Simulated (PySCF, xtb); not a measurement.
2-chlorosilylethanol (C₂H₇ClOSi), SMILES C(O)C[SiH2]Cl.

GFN2-xTB in xtb at its own geometry gives an orbital gap of 5.84 eV and a dipole moment of 2.05 D.

Coordinates come from a B3LYP-D3(BJ)/def2-SVP optimisation. Other conformers were not sampled.

What does M06-2X/def2-TZVP (PySCF) give? (Estimate from the structure and the level; the computed values follow.)

gap 10.48 eV (levels -9.54 and 0.94 eV), dipole 2.47 D.
